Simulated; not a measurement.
Computed with an electronic-structure code on PBE0-D4/def2-TZVP structures; ΔE is electronic, products minus reactants. CCSD(T)/CBS adds triple-zeta CCSD(T) − MP2 to the extrapolated MP2 energy (def2 sets, frozen cores). This one scheme is used for every species. Functionals use def2-TZVPP. One conformer a species, not always the lowest.

`CC(C)O[Si]N` + HCl → `CC(C)O[Si]Cl` + NH₃  (ligand exchange at the Si–N bond)

`CC(C)O[Si]N`:

```xyz
15

C     1.514   -0.077   -1.050
C     0.328   -0.637   -0.294
C     0.739   -1.396    0.950
O    -0.522    0.436    0.086
Si   -2.091    0.563   -0.438
N    -2.480    2.014    0.369
H     1.184    0.456   -1.944
H     2.065    0.624   -0.418
H     2.191   -0.877   -1.355
H    -0.227   -1.318   -0.958
H     1.270   -0.733    1.637
H     1.398   -2.230    0.694
H    -0.137   -1.795    1.466
H    -1.843    2.532    0.957
H    -3.389    2.439    0.298
```

HCl:

Z-matrix (Å, degrees):
```
Cl
H 1 1.279
```

`CC(C)O[Si]Cl`:

```xyz
13

C     0.840    0.640    1.168
C     0.163    0.065   -0.055
C    -0.513   -1.262    0.212
O    -0.823    1.004   -0.496
Si   -1.366    1.560   -1.920
Cl   -0.189    0.494   -3.324
H     0.115    0.784    1.973
H     1.620   -0.039    1.521
H     1.299    1.603    0.940
H     0.895   -0.058   -0.860
H     0.218   -1.993    0.564
H    -1.285   -1.148    0.976
H    -0.974   -1.651   -0.698
```

NH₃:

Cartesian coordinates in Å:
```
N -0.197 0.195 0.048
H -0.586 -0.740 0.050
H 0.252 0.328 -0.850
H 0.531 0.216 0.751
```

(1) Is it downhill or uphill in electronic energy at CCSD(T)/CBS, and by how much? (An estimate is asked.)

(2) What do these levels give: ωB97X-V, BLYP, CAM-B3LYP, MP2/def2-SVP, CCSD(T)/def2-SVP, HF/CBS(def2)? (Estimate.)

Largest T1 diagnostic among the species: 0.013.

Results:

(1) The program gave: Downhill: ΔE = -41.2 kJ/mol.

(2) The program gave: ωB97X-V -40.1, BLYP -45.7, CAM-B3LYP -37.6, MP2/def2-SVP -32.2, CCSD(T)/def2-SVP -32.5, HF/CBS(def2) -37.4 kJ/mol.

From BLYP to BHLYP (50 % exact exchange), in def2-TZVPP and without D4, ΔE moves by +5.5 kJ/mol. Leaving LDA and LC-ωPBE aside and taking each functional with its dispersion term where it has one, the values, not all of them listed here, spread over 8.9 kJ/mol, from BLYP-D4 to CAM-B3LYP-D4. LDA lies +8.8 kJ/mol from PBE without D4.

Wall times of runs on species here (2 to 15 atoms): BLYP-D4/def2-TZVPP single point (4 runs), 0.2 to 3.9 s each; CAM-B3LYP-D4/def2-TZVPP single point (4 runs), 0.25 to 6.5 s each; B3LYP-D4/def2-TZVPP single point (4 runs), 0.25 to 9.5 s each; CCSD(T)/def2-SVP single point (4 runs), 0.1 to 20 s each; PBE0-D4/def2-TZVP relaxation (4 runs), 0.65 to 65 s each; CCSD(T)/def2-TZVPP single point (4 runs), 0.25 s to 30 min each. They ran on 2 to 4 threads of various AMD EPYC and Arm Neoverse processors (where recorded). Some hosts were shared with other jobs. The program was a development build.
